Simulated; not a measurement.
Species: Pb+. Configuration: [Hg] 6p0.5 6d0.5 (fractional occupations, a model configuration).

Method: Dirac Kohn-Sham, exchange-only B88, spin-unpolarised, spherical densities, point nucleus; open shells are shared between the two j in proportion to 2j + 1; computed with a radial shooting solver on a logarithmic mesh with Libxc functionals.

Energy parts (eV):
total: -569394.12
kinetic: 663214.92
electron-nucleus: -1440942.64
Hartree: 218853.16
exchange: -10519.56

Orbitals (lengths in bohr, moments of r in powers of bohr):
orbital      occ.  eigenvalue (eV)      <r>   <1/r>       <r^4>
1s1/2           2        -87998.10  0.01604   101.5   3.531e-07
2s1/2           2        -15732.30  0.06689   25.08  0.00005063
2p1/2           2        -15107.07  0.05487   25.01  0.00002986
2p3/2           4        -12916.49  0.06379   19.97  0.00004819
3s1/2           2        -3782.095   0.1739   9.194    0.001829
3p1/2           2        -3500.331   0.1644   9.101    0.001585
3p3/2           4        -3011.580   0.1807   7.780    0.002253
3d3/2           4        -2549.122   0.1570   7.681    0.001477
3d5/2           6        -2445.137   0.1619   7.387    0.001640
4s1/2           2        -862.3561   0.3841   3.904     0.04008
4p1/2           2        -740.4866   0.3853   3.793     0.04229
4p3/2           4        -620.8159   0.4199   3.336     0.05924
4d3/2           4        -422.5192   0.4246   3.139     0.06840
4d5/2           6        -400.1940   0.4357   3.036     0.07559
5s1/2           2        -152.0617   0.8540   1.621      0.9625
4f5/2           6        -143.4758   0.4509   2.695      0.1161
4f7/2           8        -138.4445   0.4572   2.656      0.1228
5p1/2           2        -110.4884   0.9127   1.497       1.310
5p3/2           4         -88.0908    1.005   1.328       1.942
5d3/2           4         -30.9627    1.274   1.034       6.121
5d5/2           6         -28.3680    1.322  0.9935       7.177
6s1/2           2         -19.8240    2.237  0.5740       48.66
6p1/2    0.166667         -11.7714    2.745  0.4627       119.2
6p3/2    0.333333          -9.8640    3.090  0.4069       190.8
6d3/2         0.2          -3.3690    5.901  0.2087        2665
6d5/2         0.3          -3.2979    6.049  0.2034        2906

The highest occupied level is 6d5/2 at -3.298 eV. The density falls to 0.001 e/bohr^3 at r = 4.26 bohr.

Timing: the calculation behind this took 0.28 s of wall time on one thread (processor not recorded).
